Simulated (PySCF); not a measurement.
A side-by-side comparison of computed properties.

First species: C3H12FNSi2.
Geometry (GFN2-xTB, Å), atoms numbered from 1 in this order:
```xyz
19
C3H12FNSi2 angstrom
C     -2.1966    0.5156    1.3945
N     -1.9238    0.9529    0.0405
Si    -1.2595   -0.0414   -1.1906
C      0.3934   -0.7479   -0.5080
F      0.1053   -1.7266    0.4508
C      1.3075    0.2955    0.1134
Si     2.8744   -0.4587    0.8918
H     -3.2050    0.1034    1.5032
H     -1.4843   -0.2555    1.6743
H     -2.0921    1.3568    2.0839
H     -2.5698    1.6725   -0.2485
H     -0.9745    0.8744   -2.2946
H     -2.0597   -1.1952   -1.6267
H      0.9327   -1.2910   -1.2935
H      1.5706    1.0080   -0.6689
H      0.7476    0.8500    0.8676
H      3.6241   -1.1644   -0.1521
H      2.5154   -1.3795    1.9670
H      3.6844    0.6404    1.4242
```

Second species: C7H5N.
SMILES: `C#CC(=C)/C=C\C#N`

Levels: PBE0/pcSseg-1 for dipole moment, HOMO energy, LUMO energy and HOMO–LUMO gap; GFN2-xTB for rotational constant A and rotational constant C. Geometries: GFN2-xTB. Each species is one conformer at its optimised geometry, gas phase, non-relativistic unless stated. Electronic properties by PySCF.

Dipoles, sizes and rotational constants follow the conformer. The torsions of the flexible species, by atom-mapped SMILES:
- `[CH3:1][NH:2][SiH2:3][C@H:4]([F:5])[CH2:6][SiH3:7]`: C1–N2–Si3–C4 -55°, N2–Si3–C4–F5 73°, Si3–C4–C6–Si7 176°
- `[CH:1]#[C:2][C:3](=[CH2:4])/[CH:5]=[CH:6]\[C:7]#[N:8]`: C2–C3–C5–C6 0°

| property | column X | column Y |
| --- | --- | --- |
| dipole moment | 4.05 D | 2.02 D |
| HOMO energy | -7.23 eV | -6.81 eV |
| LUMO energy | -2.30 eV | 0.65 eV |
| HOMO–LUMO gap | 4.93 eV | 7.46 eV |
| rotational constant A | 3.408 GHz | 2.849 GHz |
| rotational constant C | 1.195 GHz | 0.828 GHz |

**Question.** Which column belongs to which species?

**Answer.** Column X is the second species and column Y the first. The first has 19 atoms and 74 electrons, the second 13 and 54.

**Question.** How does each property change from the first species to the second?

**Answer.** dipole moment +2.03 D; HOMO energy -0.42 eV; LUMO energy -2.95 eV; HOMO–LUMO gap -2.53 eV; rotational constant A +0.559 GHz; rotational constant C +0.367 GHz.

On the first: The dipole equals about 6.7 × 10⁻³⁰ C·m (1 D = 3.33564 × 10⁻³⁰ C·m). A dipole of 2.02 D is allowed in C1, and pure rotational transitions are dipole-allowed.

On the second: The dipole matches unit charges of opposite sign 0.84 Å apart (1 e·Å = 4.8032 D). A dipole of 4.05 D is allowed in Cs, and pure rotational transitions are dipole-allowed.

Timing: of two timed runs behind this (PBE0/pcSseg-1 NMR shielding; inputs of 13 to 19 atoms), the shorter took 16 s of wall time and the longer 38 s, on one thread of Arm Neoverse V1 (where recorded). Some hosts were shared with other jobs, which can slow a run.
